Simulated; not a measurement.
def2 core potentials replace the inner electrons of Sn.

Species: (C6H5Sn)4Se6 (charge 0, multiplicity 1).

Level of theory: PBE-D3(BJ)/def2-SVP run with an electronic-structure code. No frequencies were computed at this level.

Input:
```yaml
crystal:
  periodic: [false, false, false]
  atoms:
    - { symbol: Sn, position_ang: [1.482195, 1.379504, 1.426526] }
    - { symbol: Sn, position_ang: [1.384475, -1.489724, -1.429438] }
    - { symbol: Sn, position_ang: [-1.381641, 1.486378, -1.430822] }
    - { symbol: Sn, position_ang: [-1.480206, -1.381369, 1.427218] }
    - { symbol: Se, position_ang: [3.004842, -0.130192, 0.074773] }
    - { symbol: Se, position_ang: [0.139601, 3.003532, -0.085072] }
    - { symbol: Se, position_ang: [0.000313, 0.000063, 2.996496] }
    - { symbol: Se, position_ang: [-3.002218, 0.126849, 0.074294] }
    - { symbol: Se, position_ang: [-0.136985, -3.006766, -0.084628] }
    - { symbol: Se, position_ang: [0.000684, -0.002552, -2.996468] }
    - { symbol: C, position_ang: [2.704505, 2.659599, 2.690099] }
    - { symbol: C, position_ang: [3.217085, 2.159422, 3.866071] }
    - { symbol: C, position_ang: [3.999444, 2.980362, 4.658967] }
    - { symbol: C, position_ang: [4.254904, 4.282171, 4.266623] }
    - { symbol: C, position_ang: [3.726632, 4.771013, 3.085015] }
    - { symbol: C, position_ang: [2.943481, 3.95438, 2.288827] }
    - { symbol: H, position_ang: [3.007055, 1.143375, 4.167914] }
    - { symbol: H, position_ang: [4.405452, 2.597152, 5.583116] }
    - { symbol: H, position_ang: [4.866446, 4.920467, 4.88709] }
    - { symbol: H, position_ang: [3.919411, 5.788047, 2.778044] }
    - { symbol: H, position_ang: [2.518012, 4.327801, 1.366627] }
    - { symbol: C, position_ang: [2.665773, -2.722003, -2.684802] }
    - { symbol: C, position_ang: [2.102774, -3.478297, -3.688526] }
    - { symbol: C, position_ang: [2.926694, -4.252833, -4.486053] }
    - { symbol: C, position_ang: [4.293231, -4.258224, -4.270658] }
    - { symbol: C, position_ang: [4.842782, -3.490543, -3.25931] }
    - { symbol: C, position_ang: [4.023269, -2.714991, -2.458599] }
    - { symbol: H, position_ang: [1.035367, -3.465819, -3.85306] }
    - { symbol: H, position_ang: [2.49437, -4.849247, -5.275436] }
    - { symbol: H, position_ang: [4.933665, -4.862935, -4.895584] }
    - { symbol: H, position_ang: [5.909001, -3.490117, -3.089219] }
    - { symbol: H, position_ang: [4.441891, -2.108287, -1.665822] }
    - { symbol: C, position_ang: [-2.663247, 2.720556, -2.683706] }
    - { symbol: C, position_ang: [-4.021431, 2.708137, -2.461929] }
    - { symbol: C, position_ang: [-4.840784, 3.485462, -3.261069] }
    - { symbol: C, position_ang: [-4.290363, 4.260301, -4.266457] }
    - { symbol: C, position_ang: [-2.923116, 4.260363, -4.477411] }
    - { symbol: C, position_ang: [-2.099357, 3.484094, -3.68142] }
    - { symbol: H, position_ang: [-4.440688, 2.095989, -1.673675] }
    - { symbol: H, position_ang: [-5.907529, 3.480866, -3.094371] }
    - { symbol: H, position_ang: [-4.930641, 4.866446, -4.890147] }
    - { symbol: H, position_ang: [-2.490105, 4.862492, -5.262062] }
    - { symbol: H, position_ang: [-1.031366, 3.476006, -3.842363] }
    - { symbol: C, position_ang: [-2.705268, -2.66031, 2.689073] }
    - { symbol: C, position_ang: [-2.944475, -3.955119, 2.288006] }
    - { symbol: C, position_ang: [-3.730245, -4.770568, 3.082814] }
    - { symbol: C, position_ang: [-4.260852, -4.280541, 4.262884] }
    - { symbol: C, position_ang: [-4.004955, -2.978802, 4.655169] }
    - { symbol: C, position_ang: [-3.219994, -2.159027, 3.863628] }
    - { symbol: H, position_ang: [-2.517201, -4.329417, 1.366999] }
    - { symbol: H, position_ang: [-3.923424, -5.787532, 2.775871] }
    - { symbol: H, position_ang: [-4.874675, -4.917828, 4.882132] }
    - { symbol: H, position_ang: [-4.412824, -2.594657, 5.57811] }
    - { symbol: H, position_ang: [-3.009661, -1.143029, 4.165421] }
basis:
  gaussian: { orbitals: def2-svp }
hamiltonian:
  xc: pbe
  dispersion: d3bj
relax:
  max_steps: 150
  f_tol: 0.02
scf:
  lower_state_search: "off"
```

Output:

```
Functional definition: PBE
these checks for a lower state are left out or cut short: stability, starts, cluster_reference, orbital_swaps, neighbouring_geometries, increment
8192 factors; their error is unknown
mean field evaluation 1: about -440439.2151 eV, gradient 1.3e2 eV
mean field evaluation 2: about -439826.4019 eV, gradient 4.4e2 eV
mean field evaluation 4: about -440486.1036 eV, gradient 4.3e1 eV
mean field evaluation 8: about -440491.5642 eV, gradient 9.4e-1 eV
mean field evaluation 16: about -440490.6785 eV, gradient 7.6e-2 eV
mean field -440490.67846667 eV, -16187.7338583444 hartree, gradient 9.4e-6 eV, S^2 0.000000; 0 other end points of the search recorded, 0 dependent functions left out
reference -440490.67856287 eV, -16187.7338618797 hartree; 228, 228 occupied and 504, 504 virtual orbitals, 8192 factors
relax step   1: F+E_penalty+E_count = -440493.62827180 eV  Δ(F+E_penalty+E_count) = +0.000e0 eV  max|allowed force component| = 1.101e0 eV/Å  Δτ_max = 0.0000 Å  (27 SCF iters, accepted)
these checks for a lower state are left out or cut short: stability, starts, cluster_reference, orbital_swaps, neighbouring_geometries, increment
8192 factors; their error is unknown
mean field evaluation 32: about -440491.1515 eV, gradient 3.2e1 eV
mean field -440490.81246447 eV, -16187.7387826730 hartree, gradient 2.9e-6 eV, S^2 0.000000; 0 other end points of the search recorded, 0 dependent functions left out
reference -440490.81256011 eV, -16187.7387861876 hartree; 228, 228 occupied and 504, 504 virtual orbitals, 8192 factors
relax step   2: F+E_penalty+E_count = -440493.80073567 eV  Δ(F+E_penalty+E_count) = -1.725e-1 eV  max|allowed force component| = 8.200e-1 eV/Å  Δτ_max = 0.1702 Å  (27 SCF iters, accepted)
these checks for a lower state are left out or cut short: stability, starts, cluster_reference, orbital_swaps, neighbouring_geometries, increment
8192 factors; their error is unknown
mean field -440491.33127922 eV, -16187.7578487631 hartree, gradient 1.0e-6 eV, S^2 0.000000; 0 other end points of the search recorded, 0 dependent functions left out
reference -440491.33137695 eV, -16187.7578523547 hartree; 228, 228 occupied and 504, 504 virtual orbitals, 8192 factors
relax step   3: F+E_penalty+E_count = -440494.27857409 eV  Δ(F+E_penalty+E_count) = -4.778e-1 eV  max|allowed force component| = 2.307e-1 eV/Å  Δτ_max = 0.1287 Å  (25 SCF iters, accepted)
these checks for a lower state are left out or cut short: stability, starts, cluster_reference, orbital_swaps, neighbouring_geometries, increment
8192 factors; their error is unknown
mean field -440491.34405100 eV, -16187.7583181175 hartree, gradient 1.2e-6 eV, S^2 0.000000; 0 other end points of the search recorded, 0 dependent functions left out
reference -440491.34414875 eV, -16187.7583217096 hartree; 228, 228 occupied and 504, 504 virtual orbitals, 8192 factors
relax step   4: F+E_penalty+E_count = -440494.29138858 eV  Δ(F+E_penalty+E_count) = -1.281e-2 eV  max|allowed force component| = 2.624e-2 eV/Å  Δτ_max = 0.0559 Å  (21 SCF iters, accepted)
these checks for a lower state are left out or cut short: stability, starts, cluster_reference, orbital_swaps, neighbouring_geometries, increment
8192 factors; their error is unknown
mean field -440491.34487449 eV, -16187.7583483803 hartree, gradient 8.7e-7 eV, S^2 0.000000; 0 other end points of the search recorded, 0 dependent functions left out
reference -440491.34497223 eV, -16187.7583519720 hartree; 228, 228 occupied and 504, 504 virtual orbitals, 8192 factors
relax step   5: F+E_penalty+E_count = -440494.29319461 eV  Δ(F+E_penalty+E_count) = -1.806e-3 eV  max|allowed force component| = 1.536e-2 eV/Å  Δτ_max = 0.0185 Å  (22 SCF iters, accepted)
these checks for a lower state are left out or cut short: stability, starts, cluster_reference, orbital_swaps, neighbouring_geometries, increment
8192 factors; their error is unknown
mean field evaluation 64: about -440492.2428 eV, gradient 2.4e-2 eV
mean field -440491.34534970 eV, -16187.7583658438 hartree, gradient 1.1e-6 eV, S^2 0.000000; 0 other end points of the search recorded, 0 dependent functions left out
reference -440491.34544744 eV, -16187.7583694356 hartree; 228, 228 occupied and 504, 504 virtual orbitals, 8192 factors
relax step   6: F+E_penalty+E_count = -440494.29436330 eV  Δ(F+E_penalty+E_count) = -1.169e-3 eV  max|allowed force component| = 2.699e-2 eV/Å  Δτ_max = 0.0380 Å  (21 SCF iters, accepted)
these checks for a lower state are left out or cut short: stability, starts, cluster_reference, orbital_swaps, neighbouring_geometries, increment
8192 factors; their error is unknown
mean field -440491.34571542 eV, -16187.7583792839 hartree, gradient 9.4e-7 eV, S^2 0.000000; 0 other end points of the search recorded, 0 dependent functions left out
reference -440491.34581316 eV, -16187.7583828758 hartree; 228, 228 occupied and 504, 504 virtual orbitals, 8192 factors
relax step   7: F+E_penalty+E_count = -440494.29458857 eV  Δ(F+E_penalty+E_count) = -2.253e-4 eV  max|allowed force component| = 1.971e-2 eV/Å  Δτ_max = 0.0183 Å  (22 SCF iters, accepted)
Total energy: -440494.29468631 eV, -16187.8667519650 hartree
Atom 0 at     1.369640     1.428787     1.405360 Å, force    -0.003282    -0.002405     0.001067 eV/Å
Atom 1 at     1.434162    -1.373407    -1.402789 Å, force    -0.005632     0.002742     0.003792 eV/Å
Atom 2 at    -1.432723     1.372392    -1.402724 Å, force     0.005689    -0.002669     0.003889 eV/Å
Atom 3 at    -1.369413    -1.431317     1.403913 Å, force     0.003091     0.002326     0.000952 eV/Å
Atom 4 at     3.039968     0.018752     0.032561 Å, force    -0.000663     0.000235    -0.002913 eV/Å
Atom 5 at    -0.019916     3.038714    -0.028027 Å, force    -0.001055     0.000131     0.001571 eV/Å
Atom 6 at    -0.000639    -0.001322     3.047816 Å, force     0.000188     0.000002     0.001796 eV/Å
Atom 7 at    -3.039166    -0.020547     0.031146 Å, force     0.000737    -0.000298    -0.003005 eV/Å
Atom 8 at     0.021174    -3.040556    -0.029056 Å, force     0.000951    -0.000186     0.001509 eV/Å
Atom 9 at     0.000989    -0.000252    -3.038907 Å, force     0.000124     0.000096    -0.004017 eV/Å
Atom 10 at     2.612024     2.667699     2.660310 Å, force     0.016386     0.000686    -0.005178 eV/Å
Atom 11 at     3.131587     2.147079     3.861143 Å, force    -0.009320     0.007418    -0.000873 eV/Å
Atom 12 at     3.955571     2.946031     4.670619 Å, force     0.000345     0.001571     0.004765 eV/Å
Atom 13 at     4.261811     4.260658     4.283372 Å, force    -0.003888    -0.006943    -0.004632 eV/Å
Atom 14 at     3.743999     4.779775     3.085907 Å, force    -0.001090     0.007219     0.001658 eV/Å
Atom 15 at     2.919479     3.985518     2.272220 Å, force    -0.004722    -0.009326     0.007849 eV/Å
Atom 16 at     2.892665     1.118069     4.175538 Å, force     0.002858    -0.000088     0.000163 eV/Å
Atom 17 at     4.358938     2.538248     5.610342 Å, force     0.000476     0.000804    -0.001634 eV/Å
Atom 18 at     4.907425     4.885000     4.919649 Å, force     0.000657     0.000589     0.000323 eV/Å
Atom 19 at     3.980975     5.811042     2.781932 Å, force     0.001485    -0.002088     0.000683 eV/Å
Atom 20 at     2.515076     4.401939     1.335331 Å, force     0.000631     0.002185    -0.003040 eV/Å
Atom 21 at     2.666823    -2.624351    -2.655666 Å, force     0.009057    -0.009719     0.000233 eV/Å
Atom 22 at     2.067764    -3.379714    -3.682586 Å, force     0.007639     0.006029    -0.001107 eV/Å
Atom 23 at     2.860886    -4.204888    -4.496495 Å, force     0.002859    -0.002923    -0.003225 eV/Å
Atom 24 at     4.247860    -4.277146    -4.287651 Å, force    -0.008928     0.004689     0.003890 eV/Å
Atom 25 at     4.845183    -3.523707    -3.264481 Å, force     0.005171    -0.000620    -0.002324 eV/Å
Atom 26 at     4.056869    -2.697190    -2.446969 Å, force    -0.019707     0.001745    -0.002213 eV/Å
Atom 27 at     0.980880    -3.327428    -3.857048 Å, force     0.001948    -0.001320    -0.000343 eV/Å
Atom 28 at     2.391490    -4.794402    -5.299198 Å, force     0.001220     0.002007     0.001867 eV/Å
Atom 29 at     4.867091    -4.924660    -4.927033 Å, force     0.000038     0.000444    -0.000215 eV/Å
Atom 30 at     5.932458    -3.577572    -3.099917 Å, force    -0.003541    -0.002274    -0.001260 eV/Å
Atom 31 at     4.533114    -2.108838    -1.645923 Å, force     0.007308    -0.000245     0.002190 eV/Å
Atom 32 at    -2.664839     2.624539    -2.654961 Å, force    -0.008793     0.009327     0.000061 eV/Å
Atom 33 at    -4.056319     2.689033    -2.453360 Å, force     0.019573    -0.001743    -0.001963 eV/Å
Atom 34 at    -4.844506     3.516341    -3.270182 Å, force    -0.005159     0.000589    -0.002235 eV/Å
Atom 35 at    -4.245609     4.278853    -4.285669 Å, force     0.008642    -0.004577     0.003825 eV/Å
Atom 36 at    -2.857194     4.214909    -4.487472 Å, force    -0.002474     0.002922    -0.003188 eV/Å
Atom 37 at    -2.064189     3.389008    -3.674187 Å, force    -0.007608    -0.005665    -0.001133 eV/Å
Atom 38 at    -4.533764     2.093583    -1.658303 Å, force    -0.007686     0.000073     0.002199 eV/Å
Atom 39 at    -5.932883     3.563748    -3.111074 Å, force     0.003199     0.002197    -0.001250 eV/Å
Atom 40 at    -4.864710     4.926996    -4.924538 Å, force    -0.000130    -0.000444    -0.000182 eV/Å
Atom 41 at    -2.386562     4.811573    -5.284141 Å, force    -0.001105    -0.001932     0.001796 eV/Å
Atom 42 at    -0.976127     3.343471    -3.843005 Å, force    -0.001608     0.001349    -0.000421 eV/Å
Atom 43 at    -2.613147    -2.669448     2.658306 Å, force    -0.016490    -0.000813    -0.005285 eV/Å
Atom 44 at    -2.920201    -3.987760     2.271591 Å, force     0.004691     0.009377     0.007931 eV/Å
Atom 45 at    -3.745939    -4.780774     3.085284 Å, force     0.001113    -0.007132     0.001671 eV/Å
Atom 46 at    -4.265335    -4.259927     4.281319 Å, force     0.003921     0.006901    -0.004629 eV/Å
Atom 47 at    -3.959474    -2.944804     4.667174 Å, force    -0.000480    -0.001658     0.004711 eV/Å
Atom 48 at    -3.134313    -2.147098     3.857688 Å, force     0.009661    -0.007207    -0.000840 eV/Å
Atom 49 at    -2.514533    -4.405460     1.335823 Å, force    -0.000658    -0.002250    -0.002973 eV/Å
Atom 50 at    -3.982626    -5.812438     2.782424 Å, force    -0.001536     0.002107     0.000762 eV/Å
Atom 51 at    -4.911897    -4.883321     4.917563 Å, force    -0.000665    -0.000544     0.000368 eV/Å
Atom 52 at    -4.364084    -2.535665     5.605773 Å, force    -0.000431    -0.000740    -0.001677 eV/Å
Atom 53 at    -2.895689    -1.117669     4.170955 Å, force    -0.003003     0.000048     0.000236 eV/Å
Dipole moment:     0.000012     0.000161    -0.007926 e Å
Checks for a lower state left out: stability, starts, cluster_reference, orbital_swaps, neighbouring_geometries, increment
```

Cost: very roughly 8 core-minutes.
